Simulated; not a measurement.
The gradient vanishes at this geometry of GeHF (point group C∞v).

```xyz
3

Ge     0.0000     0.0000     0.0311
H      0.0000     0.0000     1.8678
F      0.0000     0.0000    -1.8989
```
Charge 0, spin multiplicity 1.

Q: Minimum or saddle, according to PBE/def2-TZVP, restricted?

A: Saddle of order 2, 1214i, 1214i cm⁻¹. Harmonic wavenumbers (cm⁻¹): 1214i, 1214i, 423, 1292. The lowest imaginary mode moves mainly H2. Stepping along it and relaxing lowers the energy by 63.5 kcal/mol: the stretched bonds shorten and the molecule bends at Ge to 94°, SMILES [F][GeH] (that point against this one: Ge–H 1.63 against 1.84 Å; F–Ge 1.78 against 1.93 Å; sorted bond angles differing by up to 86°), and the point group is then Cs (minimum).
